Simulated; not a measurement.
Results of a calculation; reference values are marked as such.
Species: Md50+. Configuration: [Kr] 4d10 4f5 (the NIST ground configuration).

Code: a radial shooting solver on a logarithmic mesh with Libxc functionals. Model: Dirac Kohn-Sham, exchange-only PBE, spin-unpolarised, spherical densities, finite nucleus; open shells fill j = l - 1/2 first; Fermi nuclear charge, rms radius 5.89 fm (estimated from 0.836 A^(1/3) + 0.57 fm).

Energy parts (eV):
part                   energy
total              -929254.51
kinetic            1216745.78
electron-nucleus  -2343294.75
Hartree             210103.50
exchange            -12809.05

Orbitals (lengths in bohr, moments of r in powers of bohr; r(90%) holds 90 % of the orbital's charge):
orbital  occ.  eigenvalue (eV)  <1/r>  r(90%)
1s1/2       2        -148105.8  146.4  0.0221
2s1/2       2        -30567.98  37.90  0.0776
2p1/2       2        -29697.54  38.00  0.0665
2p3/2       4        -23535.85  25.42  0.0819
3s1/2       2        -9620.900  13.69   0.188
3p1/2       2        -9216.607  13.62   0.180
3p3/2       4        -7745.773  10.29   0.207
3d3/2       4        -7116.462  10.17   0.184
3d5/2       6        -6835.180  9.573   0.191
4s1/2       2        -4069.735  6.157   0.376
4p1/2       2        -3882.474  6.071   0.374
4p3/2       4        -3432.821  4.931   0.418
4d3/2       4        -3142.649  4.793   0.411
4d5/2       6        -3058.266  4.584   0.423
4f5/2       5        -2699.305  4.394   0.393
4f7/2       0        -2673.350  4.316   0.398

The highest occupied level is 4f5/2 at -2699.3 eV. Summed over all electrons, <r^2> = 2.384 bohr^2, which gives a Langevin (diamagnetic) susceptibility term of -1.89 x 10^-6 cm^3/mol.

The calculation behind this took 0.15 s of wall time on one thread (processor not recorded).
